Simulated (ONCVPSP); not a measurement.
# Hardness and transferability of assorted potentials

Generated with ld1.x 7.5 (TM, RRKJ, ultrasoft, PAW), atompaw 4.2 or ONCVPSP 4.0.1. The cutoff is in Ry: for ld1.x and atompaw files where the sum of valence levels is converged to 10 mRy in a Bessel basis, for ONCV files where the hardest occupied wave has 1 mHa per electron of residual kinetic energy. The error is the largest all-electron minus pseudo excitation energy over each file’s own test configurations (ionisations up to +4, promotions, holes and added fractions of an electron), all of which were solved. The labels leave out finer settings (local radius, basis sizes, second energies), which also bear on the numbers. Spin-polarised tests are not counted. The rows are a selection from randomly drawn settings: files with unsolved tests, undetermined cutoffs or missed reference levels are left out.

A true bound ghost makes a file unfit for plane-wave use even where its test errors are small: the radial tests pick states by their node count and pass the ghost by.

| element | potential | cutoff (Ry) | largest error (meV) | bound ghosts |
| --- | --- | --- | --- | --- |
| O | ONCV, LDA (Perdew-Zunger), scalar-relativistic, rc 0.75/1.70 (sp), local smoothed, core correction yes, reference 2s2 2p4, qcut 9/8.4, projectors 1/2 | 81 | +1505 | none |
| O | ONCV, PBE, fully relativistic, rc 0.80/1.45/1.25 (spd), local s, core correction yes, reference 2s1 2p5, qcut 7.2/11.3/8.1, projectors 0/2/2 | 257 | +601 | none |
| V | ONCV, PW91, scalar-relativistic, rc 1.90/1.60/1.45 (spd), local d, core correction yes, reference 3s2 3p6 3d3 4s1.5 4p0.5, qcut 4.7/10.9/10.7, projectors 2/3/0 | 86 | -41 | none |
| Zr | ONCV, PBEsol, fully relativistic, rc 3.40/1.45/2.10 (spd), local smoothed, core correction yes, reference 4p6 4d2 5s1.5, qcut 2.4/4.7/4.7, projectors 2/1/2 | 54 | -13 | s |
| Pd | ONCV, PBEsol, scalar-relativistic, rc 1.00/1.40/1.65/1.70 (spdf), local smoothed, core correction yes, reference 4s2 4p6 4d9.5, qcut 5.4/11/9.4/5.7, projectors 2/2/1/1 | 298 | +1.3 | none |
| Cd | ONCV, PBE, fully relativistic, rc 1.50/1.10/1.85 (spd), local smoothed, core correction yes, reference 4s2 4p6 4d10 5s1, qcut 7.9/7.4/8.3, projectors 2/1/2 | 364 | +50 | none |
| Np | ONCV, LDA (Perdew-Zunger), fully relativistic, rc 2.45/2.70/1.10/1.80 (spdf), local smoothed, core correction yes, reference 5d10 5f4 6s2 6p6 6d1 7s1 7p1, qcut 5/6.2/14.4/9.3, projectors 2/3/2/2 | 123 | -0.7 | s, p3/2, p1/2 |
| Am | ONCV, LDA (Perdew-Wang 92), scalar-relativistic, rc 2.15/2.65/3.00 (spd), local smoothed, core correction yes, reference 6s2 6p6 6d1, qcut 6.9/6.1/6.3, projectors 1/2/3 | 29 | +495 | none |

(1) Fill in the row for Cl: ONCV, PBE, scalar-relativistic, rc 0.95/1.50/1.45 (spd), local smoothed, core correction yes, reference 3s2 3p4.75, qcut 8.3/5.6/5.6, projectors 2/2/2.

Results:

(1) cutoff 112 Ry, largest error +4.3 meV, bound ghosts: s.

Run times: 9 timed runs behind this took 1.5 to 13 s of wall time each (median 4.8 s), on one thread (processor not recorded).
